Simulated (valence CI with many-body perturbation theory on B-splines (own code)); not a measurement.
**Fr5+: electric-dipole lines**

Calculated by relativistic CI+MBPT: four valence electrons over a frozen Dirac-Fock core [Xe] 4f14 5d10, a basis of 11 s, 11 p, 9 d, 7 f, 5 g, 2 h, 1 i functions for each j, with the one-electron correlation potential Σ1, the two-electron term Σ2, the three-electron term Σ3, Breit, model QED; selected CI, second order for the rest, scaled by the run's own slope (own B-spline code, finite nucleus).

With an open or low-lying f shell, different configurations can be misplaced against each other by up to about 5,000 cm⁻¹. No measured levels were compared; by estimate levels hold to about 250 cm⁻¹ or 0.2 % of their energy and the worst to 1 %, as in measured heavy ions of charge 2 to 7; those with d or f electrons hold less well. Core correlation moves these levels by up to 16000 cm⁻¹, and in measured spectra 5 to 20 % of such shifts remained as error; rates that hang on mixing are uncertain with them. The list stops below the first excitations out of the core.

Lines 101 to 150 of 218 in falling wavelength, among levels below 321620 cm⁻¹, chosen from the strongest by gf and those to the six lowest levels. Wavelengths and rates use the calculated energies, so an error of 400 cm⁻¹ moves a line at 117.8 nm by 0.47 % and its rate by three times that or more. Electric multipoles are in the length gauge, E1 and E2 with the static RPA response of the core. Weak lines are less certain than strong ones. Lines between different terms over intervals too small for the method are left out, as are lines whose strength nearly cancels. The highest levels of a list are the least certain.

Levels are named by their leading jj configuration (3d3/2^4 stands for four electrons in 3d with j = 3/2), which in mixed levels can hold well under half, so a name can repeat and another be missing. Letters in brackets count levels of one name in rising energy.

| λ vac (nm) | Upper | Lower | A (s⁻¹) | S (a.u.) |
| --- | --- | --- | --- | --- |
| 117.8 | (6s^2 6p3/2 7s) J=1 | (5f5/2 6s^2 6p1/2) J=2 | 8.74e+06 | 2.12e-02 |
| 111.3 | (6s^2 6p1/2 7p3/2) J=2 | (6s 6p1/2 6p3/2^2) J=3 | 7.72e+08 | 2.63e+00 |
| 108.4 | (5f5/2 6s^2 6p3/2) J=3 | (6s 6p1/2^2 6p3/2) J=2 | 9.61e+05 | 4.23e-03 |
| 105.5 | (6s^2 6p1/2 7p3/2) J=1 | (6s^2 6p1/2 6d3/2) J=2 | 1.57e+07 | 2.73e-02 |
| 104.7 | (6s 6p1/2 6p3/2^2) J=2 [a] | (6s^2 6p3/2^2) J=2 | 1.50e+07 | 4.25e-02 |
| 104.4 | (6s^2 6p1/2 7p3/2) J=2 | (6s^2 6p1/2 6d3/2) J=2 | 3.03e+08 | 8.51e-01 |
| 102.9 | (6s 6p1/2^2 6d3/2) J=2 | (6s^2 6p1/2 6d5/2) J=3 | 8.76e+06 | 2.36e-02 |
| 101.5 | (6s^2 6p1/2 7p3/2) J=1 | (6s 6p1/2 6p3/2^2) J=2 [a] | 6.77e+08 | 1.05e+00 |
| 101.4 | (5f7/2 6s^2 6p3/2) J=3 | (6s 6p1/2^2 6p3/2) J=2 | 3.71e+06 | 1.34e-02 |
| 101.0 | (6s 6p1/2^2 6d3/2) J=1 | (6s^2 6p1/2 6d3/2) J=1 | 8.43e+06 | 1.29e-02 |
| 100.8 | (5f5/2 6s^2 6p3/2) J=2 | (6s 6p1/2^2 6p3/2) J=2 | 2.39e+05 | 6.03e-04 |
| 100.7 | (6s^2 6p1/2 6d3/2) J=2 | (6s^2 6p3/2^2) J=2 | 2.09e+06 | 5.27e-03 |
| 100.5 | (6s^2 6p1/2 7p3/2) J=2 | (6s 6p1/2 6p3/2^2) J=2 [a] | 3.61e+07 | 9.03e-02 |
| 99.82 | (6s^2 6p1/2 7p1/2) J=1 | (6s 6p1/2^2 6p3/2) J=1 | 9.36e+07 | 1.38e-01 |
| 99.29 | (6s^2 6p1/2 6d3/2) J=1 | (6s^2 6p3/2^2) J=0 | 1.89e+07 | 2.74e-02 |
| 99.27 | (6s 6p1/2^2 6d3/2) J=2 | (6s^2 6p1/2 6d3/2) J=1 | 1.16e+08 | 2.81e-01 |
| 97.88 | (5f5/2 6s^2 6p3/2) J=1 | (6s 6p1/2^2 6p3/2) J=2 | 4.65e+03 | 6.46e-06 |
| 97.77 | (5f5/2 6s 6p1/2^2) J=2 | (5f5/2 6s^2 6p1/2) J=2 | 1.32e+08 | 3.04e-01 |
| 96.03 | (5f5/2 6s 6p1/2^2) J=3 | (5f5/2 6s^2 6p1/2) J=2 | 9.85e+07 | 3.01e-01 |
| 95.40 | (5f5/2 6s 6p1/2^2) J=3 | (5f7/2 6s^2 6p1/2) J=4 | 1.01e+08 | 3.03e-01 |
| 95.06 | (6s 6p1/2 6p3/2^2) J=3 | (6s^2 6p3/2^2) J=2 | 1.05e+08 | 3.11e-01 |
| 95.05 | (6s 6p1/2^2 6p3/2) J=2 | (6s^2 6p1/2 6p3/2) J=2 | 1.46e+08 | 3.09e-01 |
| 93.83 | (6s^2 6p1/2 7p1/2) J=0 | (6s 6p1/2^2 6p3/2) J=1 | 4.97e+08 | 2.03e-01 |
| 93.68 | (5f5/2 6s 6p1/2^2) J=3 | (5f7/2 6s^2 6p1/2) J=3 | 8.48e+07 | 2.41e-01 |
| 92.41 | (5f7/2 6s 6p1/2^2) J=4 | (5f7/2 6s^2 6p1/2) J=4 | 2.45e+08 | 8.57e-01 |
| 90.79 | (5f7/2 6s 6p1/2^2) J=4 | (5f7/2 6s^2 6p1/2) J=3 | 1.28e+08 | 4.25e-01 |
| 90.35 | (5f7/2 6s^2 6p3/2) J=2 | (6s 6p1/2^2 6p3/2) J=2 | 6.44e+04 | 1.17e-04 |
| 90.25 | (5f5/2 6s 6p1/2^2) J=2 | (5f5/2 6s^2 6p1/2) J=3 | 4.34e+08 | 7.87e-01 |
| 90.03 | (6s 6p1/2^2 6p3/2) J=2 | (6s^2 6p1/2 6p3/2) J=1 | 1.81e+08 | 3.26e-01 |
| 89.43 | (6s 6p1/2 6p3/2^2) J=1 [a] | (6s^2 6p3/2^2) J=0 | 9.96e+07 | 1.05e-01 |
| 88.77 | (5f5/2 6s 6p1/2^2) J=3 | (5f5/2 6s^2 6p1/2) J=3 | 1.90e+08 | 4.60e-01 |
| 86.56 | (6s 6p1/2^2 6d3/2) J=1 | (6s^2 6p1/2 6d3/2) J=2 | 4.32e+08 | 4.15e-01 |
| 86.34 | (6s^2 6p1/2 6d3/2) J=1 | (6s^2 6p3/2^2) J=2 | 9.92e+06 | 9.45e-03 |
| 85.26 | (6s 6p1/2^2 6d3/2) J=2 | (6s^2 6p1/2 6d3/2) J=2 | 2.67e+08 | 4.09e-01 |
| 84.53 | (6s^2 6p1/2 7p3/2) J=1 | (6s 6p1/2^2 6p3/2) J=1 | 6.40e+07 | 5.72e-02 |
| 84.41 | (6s^2 6p1/2 7s) J=1 | (6s^2 6p3/2^2) J=0 | 8.59e+06 | 7.65e-03 |
| 84.07 | (6s^2 6p1/2 7p1/2) J=1 | (6s 6p1/2^2 6p3/2) J=2 | 7.63e+06 | 6.71e-03 |
| 83.85 | (6s^2 6p1/2 6d5/2) J=2 | (6s^2 6p3/2^2) J=2 | 5.83e+06 | 8.48e-03 |
| 83.75 | (6s^2 6p1/2 6d5/2) J=3 | (6s^2 6p3/2^2) J=2 | 8.41e+07 | 1.71e-01 |
| 82.61 | (6s 6p1/2^2 6d3/2) J=2 | (6s 6p1/2 6p3/2^2) J=2 [a] | 8.72e+06 | 1.21e-02 |
| 80.67 | (6s 6p1/2^2 6p3/2) J=1 | (6s^2 6p1/2 6p3/2) J=2 | 6.31e+08 | 4.90e-01 |
| 80.32 | (6s 6p1/2 6p3/2^2) J=1 [b] | (6s^2 6p3/2^2) J=0 | 1.30e+08 | 9.94e-02 |
| 78.78 | (6s 6p1/2 6p3/2^2) J=1 [a] | (6s^2 6p3/2^2) J=2 | 2.35e+08 | 1.70e-01 |
| 77.02 | (6s 6p1/2^2 6p3/2) J=1 | (6s^2 6p1/2 6p3/2) J=1 | 2.05e+08 | 1.39e-01 |
| 75.97 | (6s 6p1/2 6p3/2^2) J=2 [b] | (6s^2 6p3/2^2) J=2 | 5.04e+08 | 5.45e-01 |
| 74.87 | (6s^2 6p1/2 7s) J=1 | (6s^2 6p3/2^2) J=2 | 3.00e+08 | 1.86e-01 |
| 72.96 | (6s^2 6p1/2 7p3/2) J=1 | (6s 6p1/2^2 6p3/2) J=2 | 2.82e+08 | 1.62e-01 |
| 72.44 | (6s^2 6p1/2 7p3/2) J=2 | (6s 6p1/2^2 6p3/2) J=2 | 2.51e+07 | 2.36e-02 |
| 71.92 | (6s 6p1/2^2 6d3/2) J=1 | (6s 6p1/2^2 6p3/2) J=1 | 5.65e+08 | 3.11e-01 |
| 71.63 | (6s 6p1/2 6p3/2^2) J=1 [b] | (6s^2 6p3/2^2) J=2 | 1.17e+08 | 6.34e-02 |

Timing: the calculation behind this took 8.2 min (wall time) on one thread of Intel Xeon at 2.3 GHz. The host was shared with other jobs, which can slow a run.
